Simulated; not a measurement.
`FC1=C[SiH2]N1`. Charge 0, multiplicity 1. All single points use the PBE0-D4/def2-TZVP geometry.

```xyz
9

F     1.210    1.802    0.922
C     0.459    0.815    0.462
C    -0.420    0.031    1.115
Si   -0.588   -0.827   -0.493
N     0.512    0.528   -0.897
H    -0.787    0.120    2.122
H     0.057   -2.153   -0.662
H    -1.868   -0.794   -1.241
H     1.424    0.477   -1.328
```

What is the dipole moment at ωB97M-V/def2-TZVPP? (Estimate.)

Computed: 1.39 D, with components (0.24, -1.22, -0.62) D in this frame, pointing from negative to positive charge.

And with PBE, r2SCAN, B3LYP? (An estimate is asked.)

The program gave: PBE 1.28 D, r2SCAN 1.34 D, B3LYP 1.42 D.

Give the Mulliken charges with ωB97M-V, B3LYP, PBE in def2-TZVPP. (An estimate is asked.)

The program gave:
| atom | ωB97M-V | B3LYP | PBE |
| --- | --- | --- | --- |
| F1 | -0.17 | -0.18 | -0.13 |
| C2 | 0.36 | 0.37 | 0.29 |
| C3 | -0.40 | -0.41 | -0.36 |
| Si4 | 0.39 | 0.46 | 0.37 |
| N5 | -0.33 | -0.35 | -0.29 |
| H6 | 0.11 | 0.11 | 0.09 |
| H7 | -0.03 | -0.07 | -0.07 |
| H8 | -0.03 | -0.07 | -0.06 |
| H9 | 0.11 | 0.13 | 0.14 |

B3LYP here is the variant with VWN-RPA as its local correlation; programs differ in this.

Wall-clock times of runs on this molecule (9 atoms): PBE0-D4/def2-TZVPP single point, 3.7 s; B97M-V/def2-TZVPP single point, 13 s; wB97M-V/def2-TZVPP single point, 15 s; PBE0-D4/def2-TZVP relaxation, 37 s; PBE0-D4/def2-TZVP vibrational analysis, 3 min. They ran on 2 threads of Arm Neoverse V1. The hosts were shared with other jobs. The program was a development build.
